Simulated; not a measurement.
Reactions of `BBO[SiH](C)F`.

Program: an electronic-structure code. Geometries: PBE0-D4/def2-TZVP. ΔE: electronic, gas phase. CCSD(T)/CBS is the MP2 limit (def2-TZVPP, def2-QZVPP) plus CCSD(T) − MP2 in def2-TZVPP, frozen cores. This one scheme is used for every species, atoms too. Functionals use def2-TZVPP. B3LYP here is the variant with VWN-RPA as its local correlation; programs differ in this. Open shells (•) are unrestricted, without spin–orbit coupling. Spin–orbit coupling would lower the free atoms: a little for B, C, F, O, Si. Bonds to Br, Ga, Ge are less sure, by a few kJ/mol each and by 10 to 20 or more in all where they break to atoms, as the def2 sets lack core-valence functions. Scalar relativity is left out up to krypton. Each species was taken in one conformer, which may not be the lowest.

```tsv
reaction	B3LYP-D4 (kJ/mol)	ωB97M-V (kJ/mol)
`BBO[SiH](C)F` → `C[Si]F` + `BBO`	299	297
`BBO[SiH](C)F` + H₂ → `BO[SiH](C)F` + BH₃	-35	-37
`BBO[SiH](C)F` + `[CH3][AlH][GeH3]` → `B[CH2][AlH][GeH3]` + `BO[SiH](C)F`	-62	-66
`BBO[SiH](C)F` + NH₃ → `BBN` + `C[SiH](O)F`	-7	-9
`BBO[SiH](C)F` + `[OH][AlH2]` → `BB[O][AlH2]` + `C[SiH](O)F`	-4	-3
`BBO[SiH](C)F` → 2 B• + C• + F• + 7 H• + O• + Si•	5027	5041
`BBO[SiH](C)F` + `N[SiH](Cl)Cl` → `C[SiH](F)N[SiH](Cl)Cl` + `BBO`	29	29
`BBO[SiH](C)F` + H₂S → `C[SiH](F)S` + `BBO`	44	41
`BBO[SiH](C)F` + HBr → `BBBr` + `C[SiH](O)F`	36	34
`BBO[SiH](C)F` + `[NH2][GaH2]` → `B[NH][GaH2]` + `BO[SiH](C)F`	-157	-159
```

Give the CCSD(T)/CBS values in the same order. (Estimate.)

Computed: 307, -37, -65, -5, -1, 5014, 30, 43, 30, -156 kJ/mol.

Largest T1 diagnostic: 0.014, for `[NH2][GaH2]`.

Wall times of runs on species here (2 to 13 atoms): PBE0-D4/def2-TZVPP single point (21 runs), 0.05 to 8 s each on 2 to 4 threads, plus one NVIDIA H100 GPU for one of the runs; PBE0-D4/def2-TZVP vibrational analysis (18 runs), 0.15 s to 3.7 min each on 2 to 4 threads. They ran on various AMD EPYC and Arm Neoverse processors (where recorded). Some hosts and some GPUs were shared with other jobs. The program was a development build.
